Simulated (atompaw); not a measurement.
## What the settings do to the PAW (atompaw) potential of lutetium (Lu)

Base potential:

lutetium, PAW, made with atompaw 4.2.0.5 (PBE, scalar-relativistic). Core [Kr] 4d10, reference 4f14 5s2 5p6 5d1 6s2 6p0. Waves: 5s (bound): rc 1.80 bohr; 6s (bound): rc 1.55 bohr; 5p (bound): rc 2.10 bohr; 6p (bound, empty): rc 2.10 bohr; 5d (bound): rc 0.80 bohr; 5d channel at 3.35 Ry: rc 0.80 bohr; 4f (bound): rc 0.95 bohr; 4f channel at -0.3 Ry: rc 0.95 bohr. Local part: troulliermartins scheme with l = 4 at 0.5 Ry, radius 1.80 bohr. Core correction: smooth core density matched at 1.50 bohr. Augmentation charge: sinc compensation charge, radius 1.60 bohr; PAW radius 2.10 bohr; waves and projectors: custom polynom vanderbiltortho.

All-electron outer shells of the reference configuration (PBE, scalar-relativistic, ld1.x):

| shell | level (eV) | outermost node (bohr) | outermost maximum (bohr) |
| --- | --- | --- | --- |
| 4p | -358.18 | 0.25 | 0.47 |
| 4d | -191.92 | 0.23 | 0.48 |
| 5s | -61.06 | 0.57 | 1.04 |
| 5p | -31.66 | 0.61 | 1.19 |
| 4f | -9.62 | – | 0.47 |
| 6s | -4.66 | 1.41 | 3.08 |
| 5d | -1.75 | 0.68 | 1.84 |
| 6p | -1.34 | 1.73 | 4.26 |

Cutoffs, loose and tight: the cutoffs (Ry, on a coarse ladder) from which the occupation-weighted sum of valence levels, in a spherical-Bessel basis at the reference potential, stays within 10 and 1 mRy of its value at 400 Ry. They see the waves, projectors and local potential, not the compensation charge or the core. A dash means not determined.

A true bound ghost makes a file unfit for plane-wave use even where its test errors are small: the radial tests pick states by their node count and pass the ghost by.

| change | outcome | cutoff, loose | cutoff, tight | bound ghosts |
| --- | --- | --- | --- | --- |
| base | generated | 300 Ry | over 300 Ry | d |
| augmentation sinc compensation charge, radius 1.60 bohr; PAW radius 2.10 bohr; waves and projectors: custom rrkj gramschmidtortho | generated | 260 Ry | over 300 Ry | d |
| core [Kr], valence charge 35; reference 4d10 4f14 5s2 5p6 5d1 6s1 6p1; waves now 5s (bound): rc 1.90 bohr; 6s (bound): rc 2.80 bohr; 5p (bound): rc 1.65 bohr; 6p (bound): rc 2.80 bohr; 4d (bound): rc 0.90 bohr; 5d (bound): rc 0.80 bohr; 4f (bound): rc 1.05 bohr; 4f channel at 2.8 Ry: rc 1.05 bohr; local potential troulliermartins scheme with l = 4 at 0.5 Ry, radius 1.95 bohr; core correction smooth core density matched at 2.20 bohr; augmentation sinc compensation charge, radius 2.35 bohr; PAW radius 2.80 bohr; waves and projectors: custom polynom vanderbiltortho | generated | 300 Ry | over 300 Ry | none |
| reference 4f14 5s2 5p6 5d1 6s1 6p1 | generated | 300 Ry | over 300 Ry | d |
| all radii scaled by about 0.96 (s 1.72, p 2.02, d 0.76, f 0.92 bohr); local potential troulliermartins scheme with l = 4 at 0.5 Ry, radius 1.72 bohr; augmentation sinc compensation charge, radius 1.54 bohr; PAW radius 2.02 bohr; waves and projectors: custom polynom vanderbiltortho; core correction smooth core density matched at 1.44 bohr | generated | over 300 Ry | over 300 Ry | d |
| functional PBEsol | generated | 300 Ry | over 300 Ry | d |
| wave 5d channel at 3.35 Ry: rc 0.80 bohr becomes 5d channel at 6.25 Ry: rc 0.80 bohr | generated | 300 Ry | over 300 Ry | d |
| core correction smooth core density matched at 1.68 bohr | generated | 300 Ry | over 300 Ry | d |
| augmentation sinc compensation charge, radius 0.94 bohr; PAW radius 2.10 bohr; waves and projectors: custom polynom vanderbiltortho | generated | 300 Ry | over 300 Ry | d |
| local potential troulliermartins scheme with l = 4 at 0.5 Ry, radius 1.36 bohr | generated | 300 Ry | over 300 Ry | d, s |
| wave 6s (bound): rc 1.55 bohr becomes 6s (bound): rc 1.16 bohr | generated | 300 Ry | over 300 Ry | d |

**Question.** What comes out with this change to the base: wave 5d channel at 3.35 Ry: rc 0.80 bohr becomes 5d channel at 3.35 Ry: rc 1.28 bohr?

**Answer.** outcome: failed: atompaw: The overlap operator has at least one negative eigenvalue!. Cause: the overlap operator built from these waves and projectors is not positive definite.

Run times: 11 timed runs behind this (1 unconverged or failed) lasted 7.3 to 22 s of wall time each (median 8 s), on one thread (processor not recorded).
